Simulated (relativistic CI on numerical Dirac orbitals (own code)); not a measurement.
## Calculated levels, Mc LVI

Method of calculation: Dirac-Coulomb-Breit CI, orbitals from a KLI potential per configuration, QED by a radiative potential, unscaled Slater integrals (own radial code, finite nucleus).

CI space (outside the closed core [Kr]): 4d10 4f14, 4d10 4f13 5s, 4d10 4f12 5s2, 4d10 4f13 5p, 4d10 4f12 5s 5p, 4d9 4f14 5s, 4d9 4f13 5s2, 4d10 4f13 5d, 4d10 4f12 5s 5d, 4d10 4f12 5p2, 4d9 4f13 5s 5p, 4d9 4f14 5p, 4d10 4f13 5f, 4d10 4f12 5p 5d, 4d8 4f14 5s2, 4d10 4f13 6s. Levels of other configurations are missing.

```tsv
No.	Configuration	Term	J	E (10³ cm⁻¹)	%	Next component (%)	Lifetime (s)	jj configuration (%)
1	4d10 4f14	1S	0	0.0	100			closed (100)
2	4d10 4f13 5s	3F°	4	3487.3	100			4f7/2^7 5s (100)
3	4d10 4f13 5s	1F°	3	3498.5	54	46 3F°		4f7/2^7 5s (100)
4	4d10 4f13 5s	3F°	2	3842.0	100		1.52e-06	4f5/2^5 4f7/2^8 5s (100)
5	4d10 4f13 5s	3F°	3	3851.1	54	46 1F°	1.44e-06	4f5/2^5 4f7/2^8 5s (100)
6	4d10 4f13 5p	3D	3	4460.3	55	29 3F	1.08e-11	4f7/2^7 5p1/2 (100)
7	4d10 4f13 5p	3G	4	4468.5	42	33 1G	1.05e-11	4f7/2^7 5p1/2 (100)
8	4d10 4f13 5p	3G	3	4816.4	74	19 1F	1.06e-11	4f5/2^5 4f7/2^8 5p1/2 (100)
9	4d10 4f13 5p	3F	2	4833.2	44	33 1D	1.02e-11	4f5/2^5 4f7/2^8 5p1/2 (100)
10	4d10 4f12 5s2	3H	6	7074.9	91	8 1I		4f7/2^6 (99)
11	4d10 4f12 5s2	3F	4	7092.6	60	36 1G	2.78e-07	4f7/2^6 (100)
12	4d10 4f12 5s2	1D	2	7162.9	52	31 3P	5.89e-08	4f7/2^6 (99)
13	4d10 4f13 5p	1D	2	7208.4	54	42 3D	2.27e-13	4f7/2^7 5p3/2 (98)
14	4d10 4f13 5p	3G	5	7212.2	100		1.88e-13	4f7/2^7 5p3/2 (100)
15	4d10 4f13 5p	1F	3	7227.9	42	40 3D	2.03e-13	4f7/2^7 5p3/2 (99)
16	4d10 4f13 5p	3F	4	7250.5	72	24 1G	1.83e-13	4f7/2^7 5p3/2 (100)
17	4d10 4f12 5s2	3P	0	7277.7	54	46 1S		4f7/2^6 (98)
18	4d10 4f12 5s2	3H	5	7421.4	100		8.46e-07	4f5/2^5 4f7/2^7 (100)
19	4d10 4f12 5s2	1G	4	7444.9	39	36 3F	3.56e-07	4f5/2^5 4f7/2^7 (99)
20	4d10 4f12 5s2	3F	3	7451.2	100		3.61e-07	4f5/2^5 4f7/2^7 (100)
21	4d10 4f12 5s2	3P	2	7512.5	57	38 3F	7.06e-07	4f5/2^5 4f7/2^7 (98)
22	4d10 4f12 5s2	1I	6	7523.6	91	8 3H		4f5/2^5 4f7/2^7 (99)
23	4d10 4f13 5p	3D	1	7545.7	100		2.08e-13	4f5/2^5 4f7/2^8 5p3/2 (100)
24	4d10 4f12 5s2	3P	1	7554.2	100		2.19e-08	4f5/2^5 4f7/2^7 (100)
25	4d10 4f13 5p	3G	4	7575.4	54	42 1G	1.88e-13	4f5/2^5 4f7/2^8 5p3/2 (100)
26	4d10 4f13 5p	3F	2	7585.2	53	34 3D	1.94e-13	4f5/2^5 4f7/2^8 5p3/2 (99)
27	4d10 4f13 5p	3F	3	7601.7	49	25 1F	1.86e-13	4f5/2^5 4f7/2^8 5p3/2 (100)
28	4d10 4f12 5s2	3H	4	7788.7	71	25 1G	3.09e-07	4f5/2^4 4f7/2^8 (99)
29	4d10 4f12 5s2	3F	2	7847.6	45	42 1D	1.53e-08	4f5/2^4 4f7/2^8 (98)
30	4d10 4f12 5s 5p	5G°	6	7942.2	37	20 5H°	6.98e-10	4f7/2^6 5s 5p1/2 (99)
```

Energies count from the lowest computed level; ° marks odd parity; lifetimes are radiative, by E1, M1, E2, M2 decay to levels of this space only; some are left blank where a channel outside the calculation adds to the decay or the decay crosses a small, uncertain gap. Filled j subshells are mostly left out of the jj labels.

The mean weight of the leading LS term, summed over parents, in these 30 levels is 68 %, and that of the leading jj configuration (from the same eigenvectors) 99 %, so jj coupling describes them better and the LS labels are nominal.

At this charge energies of transitions that change n are usually good to better than 1 %, and those within a shell (Δn = 0) to a few per cent.

LS names give the leading component of a level, which can be under half, so a name can repeat, a term be missing and a line seem to break the LS rules.

The calculation behind this needed 1.1 s (wall time) on one thread (processor not recorded).
